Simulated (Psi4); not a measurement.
# MP2, SCS-MP2 and SOS-MP2 from spin components

System: CH$_{4}$N (SMILES C[NH-]), charge -1, singlet, at a GFN2-xTB geometry (a gas-phase anion, which may not be bound at this level). Level: MP2/def2-SVP (Psi4 1.11). Sums are taken with unrounded values, so a last digit can differ.

Input for Psi4:
```
memory 2 GB

molecule mol {
-1 1
C     0.039183    0.577260    0.022562
N     0.013865   -0.793202    0.083992
H    -0.986859    1.162401    0.022185
H    -0.494435   -1.143624   -0.752617
H     0.575840    0.977669    0.903524
H     0.573301    1.092402   -0.896404
}

set {
  basis def2-svp
  reference rhf
}

energy('mp2')
print_variables()
```

It gave an SCF energy of -94.446310 Eh, a same-spin correlation energy of -0.078469 Eh and an opposite-spin one of -0.256749 Eh.

### Question
Work out the MP2, SCS-MP2 (6/5 and 1/3) and SOS-MP2 (1.3 and 0) correlation and total energies.

### Answer
MP2: -0.256749 + (-0.078469) = -0.335219 Eh, total -94.781529 Eh, as the program printed. SCS-MP2: 1.2 × (-0.256749) + (-0.078469)/3 = -0.334256 Eh, total -94.780566 Eh. SOS-MP2: 1.3 × (-0.256749) = -0.333774 Eh, total -94.780084 Eh. Opposite spins carry 77 % of the MP2 correlation; same-spin pairs are already kept apart by exchange.
